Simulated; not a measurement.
All-electron atom: No+ in [Rn] 5f14 7s1 (the NIST ground configuration). All-electron calculation, scalar-relativistic Kohn-Sham, PBEsol, spin-unpolarised, spherical densities, point nucleus. Program: a radial shooting solver on a logarithmic mesh with Libxc functionals.

Unscreened Slater integrals over Kohn-Sham orbitals (cm^-1).

| integral | value |
|---|---|
| F0(7s,7s) | 58388 |
| F0(7s,5f) | 74275 |
| G3(7s,5f) | 3834.1 |
| F0(7s,6p) | 71752 |
| G1(7s,6p) | 7927.2 |
| F0(7s,6s) | 73566 |
| G0(7s,6s) | 2629.6 |
| F0(5f,5f) | 191250 |
| F2(5f,5f) | 93487 |
| F4(5f,5f) | 60747 |
| F6(5f,5f) | 44526 |
| F0(5f,6p) | 145400 |
| F2(5f,6p) | 61424 |
| G2(5f,6p) | 38924 |
| G4(5f,6p) | 28618 |
| F0(5f,6s) | 173490 |
| G3(5f,6s) | 52453 |
| F0(6p,6p) | 126850 |
| F2(6p,6p) | 68907 |
| F0(6p,6s) | 141100 |
| G1(6p,6s) | 83752 |
| F0(6s,6s) | 164000 |

Run time: the calculation behind this took 0.28 s on one thread (processor not recorded).
